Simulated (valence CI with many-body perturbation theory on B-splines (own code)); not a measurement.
Ds⁹⁵⁺: E2, M1 decay

Level of theory: configuration interaction combined with many-body perturbation theory (CI+MBPT): five valence electrons over a frozen Dirac-Fock core [Ne], a basis of 11 s, 11 p, 10 d, 8 f, 5 g, 2 h functions for each j, with the one-electron correlation potential Σ1 (screened to all orders), the two-electron term Σ2, the three-electron term Σ3, Breit, model QED; selected single and double excitations, second order for the rest, scaled by the run's own slope (own B-spline code, finite nucleus).

No measured spectrum was set against this ion. As an estimate, large intervals hold to a few tenths of a per cent, small ones and those within an open d or f shell to about a per cent. Among the levels kept, up to 3900 cm⁻¹ of a level comes from second order outside the variational space, and about a tenth of that is noise between levels of different J, which matters for small intervals.

Lines 1 to 50 of 68 in falling wavelength, among levels below 6876.6 eV, chosen from the decays that carry over 1 % of a level's rate. Wavelengths and rates use the calculated energies. Electric multipoles are in the length gauge, E1 and E2 with the static RPA response of the core. Weak lines are less certain than strong ones. Lines between different terms over intervals too small for the method are left out, as are lines whose strength nearly cancels.

Levels are named by their leading jj configuration (3d3/2^4 stands for four electrons in 3d with j = 3/2), which in mixed levels can hold well under half, so a name can repeat and another be missing. Letters in brackets count levels of one name in rising energy.

```tsv
λ vac (Å)	Upper	Lower	Type	A (s⁻¹)	Branch %
24.63	(3s^2 3p1/2 3p3/2 3d5/2) J=9/2	(3s^2 3p1/2 3p3/2 3d3/2) J=7/2	M1	7.08e+08	5.6
4.705	(3s^2 3p1/2 3p3/2 3d5/2) J=7/2 [a]	(3s^2 3p1/2^2 3d5/2) J=5/2	M1	8.81e+10	89.5
4.705	(3s^2 3p1/2 3p3/2 3d5/2) J=7/2 [a]	(3s^2 3p1/2^2 3d5/2) J=5/2	E2	1.57e+09	1.6
4.704	(3s^2 3p3/2^2 3d5/2) J=7/2	(3s^2 3p1/2 3p3/2 3d5/2) J=7/2 [b]	M1	1.32e+10	3.2
4.702	(3s^2 3p3/2^2 3d5/2) J=9/2	(3s^2 3p1/2 3p3/2 3d5/2) J=7/2 [b]	M1	4.36e+10	11.2
4.688	(3s^2 3p3/2^2 3d5/2) J=9/2	(3s^2 3p1/2 3p3/2 3d5/2) J=5/2 [b]	E2	5.59e+09	1.4
4.672	(3s^2 3p1/2 3p3/2 3d5/2) J=9/2	(3s^2 3p1/2^2 3d5/2) J=5/2	E2	1.18e+10	94.0
4.665	(3s^2 3p1/2 3p3/2 3d3/2) J=5/2 [a]	(3s^2 3p1/2^2 3d3/2) J=3/2	M1	4.96e+10	33.9
4.665	(3s^2 3p1/2 3p3/2 3d3/2) J=5/2 [a]	(3s^2 3p1/2^2 3d3/2) J=3/2	E2	5.73e+09	3.9
4.663	(3s^2 3p1/2 3p3/2 3d5/2) J=3/2 [a]	(3s^2 3p1/2^2 3d5/2) J=5/2	M1	5.22e+10	2.2
4.653	(3s^2 3p1/2 3p3/2 3d5/2) J=5/2 [a]	(3s^2 3p1/2^2 3d5/2) J=5/2	M1	5.55e+10	2.7
4.650	(3s^2 3p3/2^2 3d5/2) J=7/2	(3s^2 3p1/2 3p3/2 3d5/2) J=5/2 [a]	M1	7.27e+10	17.5
4.649	(3s^2 3p1/2 3p3/2^2) J=3/2	(3s^2 3p1/2^2 3p3/2) J=3/2	M1	1.51e+11	95.9
4.649	(3s^2 3p1/2 3p3/2^2) J=3/2	(3s^2 3p1/2^2 3p3/2) J=3/2	E2	6.33e+09	4.0
4.646	(3s^2 3p1/2 3p3/2 3d3/2) J=1/2 [b]	(3s^2 3p1/2^2 3d3/2) J=3/2	M1	6.23e+10	1.2
4.645	(3s^2 3p3/2^2 3d5/2) J=5/2 [a]	(3s^2 3p1/2 3p3/2 3d5/2) J=1/2	E2	5.87e+09	1.6
4.640	(3s^2 3p3/2^2 3d5/2) J=5/2 [a]	(3s^2 3p1/2 3p3/2 3d5/2) J=3/2 [b]	M1	5.47e+10	15.0
4.640	(3s^2 3p3/2^2 3d5/2) J=5/2 [a]	(3s^2 3p1/2 3p3/2 3d5/2) J=3/2 [b]	E2	5.93e+09	1.6
4.640	(3s^2 3p3/2^2 3d5/2) J=7/2	(3s^2 3p1/2 3p3/2 3d5/2) J=3/2 [a]	E2	8.29e+09	2.0
4.636	(3s^2 3p3/2^3) J=3/2	(3s^2 3p1/2 3p3/2^2) J=1/2	M1	3.77e+10	5.5
4.636	(3s^2 3p3/2^3) J=3/2	(3s^2 3p1/2 3p3/2^2) J=1/2	E2	7.88e+09	1.2
4.635	(3s^2 3p1/2 3p3/2 3d3/2) J=7/2	(3s^2 3p1/2^2 3d3/2) J=3/2	E2	1.33e+10	63.2
4.631	(3s^2 3p3/2^2 3d5/2) J=7/2	(3s^2 3p1/2 3p3/2 3d5/2) J=9/2	M1	1.77e+10	4.3
4.631	(3s^2 3p3/2^2 3d5/2) J=7/2	(3s^2 3p1/2 3p3/2 3d5/2) J=9/2	E2	1.05e+10	2.5
4.628	(3s^2 3p3/2^2 3d5/2) J=9/2	(3s^2 3p1/2 3p3/2 3d5/2) J=9/2	M1	6.23e+10	16.0
4.628	(3s^2 3p3/2^2 3d5/2) J=9/2	(3s^2 3p1/2 3p3/2 3d5/2) J=9/2	E2	1.18e+10	3.0
4.621	(3s^2 3p1/2 3p3/2^2) J=5/2	(3s^2 3p1/2^2 3p3/2) J=3/2	M1	2.52e+10	24.1
4.621	(3s^2 3p1/2 3p3/2^2) J=5/2	(3s^2 3p1/2^2 3p3/2) J=3/2	E2	2.24e+10	21.3
4.613	(3s^2 3p3/2^2 3d5/2) J=1/2	(3s^2 3p1/2 3p3/2 3d5/2) J=5/2 [a]	E2	2.60e+10	1.3
4.603	(3s^2 3p3/2^2 3d5/2) J=1/2	(3s^2 3p1/2 3p3/2 3d5/2) J=3/2 [a]	M1	1.36e+11	6.9
4.600	(3s^2 3p3/2^2 3d5/2) J=7/2	(3s^2 3p1/2 3p3/2 3d5/2) J=7/2 [a]	M1	4.83e+10	11.7
4.600	(3s^2 3p3/2^2 3d5/2) J=7/2	(3s^2 3p1/2 3p3/2 3d5/2) J=7/2 [a]	E2	4.19e+09	1.0
4.597	(3s^2 3p3/2^2 3d5/2) J=9/2	(3s^2 3p1/2 3p3/2 3d5/2) J=7/2 [a]	M1	4.71e+10	12.1
4.597	(3s^2 3p3/2^2 3d5/2) J=9/2	(3s^2 3p1/2 3p3/2 3d5/2) J=7/2 [a]	E2	9.79e+09	2.5
4.590	(3s^2 3p3/2^3) J=3/2	(3s^2 3p1/2 3p3/2^2) J=5/2	M1	3.89e+10	5.7
4.590	(3s^2 3p3/2^3) J=3/2	(3s^2 3p1/2 3p3/2^2) J=5/2	E2	3.45e+10	5.1
4.575	(3s^2 3p3/2^2 3d5/2) J=3/2	(3s^2 3p1/2 3p3/2 3d5/2) J=5/2 [b]	M1	6.87e+10	1.2
4.575	(3s^2 3p1/2 3p3/2^2) J=1/2	(3s^2 3p1/2^2 3p3/2) J=3/2	M1	7.79e+10	77.4
4.575	(3s^2 3p1/2 3p3/2^2) J=1/2	(3s^2 3p1/2^2 3p3/2) J=3/2	E2	1.66e+10	16.5
4.573	(3s^2 3p1/2 3p3/2 3d5/2) J=3/2 [b]	(3s^2 3p1/2^2 3d5/2) J=5/2	M1	4.91e+10	1.4
4.563	(3s^2 3p3/2^2 3d5/2) J=5/2 [b]	(3s^2 3p1/2 3p3/2 3d5/2) J=5/2 [b]	M1	7.62e+10	1.1
4.563	(3s^2 3p3/2^3) J=3/2	(3s^2 3p1/2 3p3/2^2) J=3/2	M1	1.56e+11	22.8
4.561	(3s^2 3p3/2^2 3d5/2) J=5/2 [a]	(3s^2 3p1/2 3p3/2 3d5/2) J=5/2 [a]	M1	9.96e+09	2.7
4.551	(3s^2 3p3/2^2 3d5/2) J=5/2 [a]	(3s^2 3p1/2 3p3/2 3d5/2) J=3/2 [a]	M1	1.19e+10	3.3
4.542	(3s^2 3p3/2^2 3d5/2) J=5/2 [a]	(3s^2 3p1/2 3p3/2 3d5/2) J=9/2	E2	1.57e+10	4.3
4.512	(3s^2 3p3/2^2 3d5/2) J=5/2 [a]	(3s^2 3p1/2 3p3/2 3d5/2) J=7/2 [a]	M1	8.08e+10	22.1
3.666	(3s 3p1/2^2 3p3/2 3d3/2) J=5/2 [a]	(3s^2 3p1/2^2 3p3/2) J=3/2	E2	1.98e+10	3.3
3.653	(3s 3p1/2^2 3d3/2^2) J=3/2	(3s^2 3p1/2^2 3d3/2) J=3/2	E2	1.74e+10	8.0
3.646	(3s 3p1/2^2 3p3/2 3d3/2) J=7/2	(3s^2 3p1/2^2 3p3/2) J=3/2	E2	3.22e+10	9.1
3.634	(3s 3p1/2^2 3d3/2^2) J=5/2	(3s^2 3p1/2^2 3d3/2) J=3/2	E2	6.52e+10	17.3
```

Timing: the run behind this took 2.6 min of wall time on one thread of Arm Neoverse V2. The host was shared with other jobs, which can slow a run.
